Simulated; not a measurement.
The numbers below are computed, except where a source is named.
These are the eigenvalues of the occupied orbitals of an atom or ion with whole-number occupations (eV). Level of theory: non-relativistic Kohn-Sham, LB94 model potential, spin-polarised, spherical densities, point nucleus (a radial shooting solver on a logarithmic mesh with Libxc functionals).

1s: -102687.7
2s: -25022.56

Which element is it, and in what charge state? The configuration may be excited. Open shells, if any, are filled with parallel spins first.

Answer. Z = 88, radium, charge +84: Ra84+ in [He] 2s2. The 1s level, -3773.7 hartree, gives Z - s = 86.9 by -(Z - s)^2/2, which with screening narrows Z to a few neighbours, and with so few levels the electron count can be read from the list.

Cost: the calculation behind this took 0.1 s of wall time on one thread (processor not recorded).
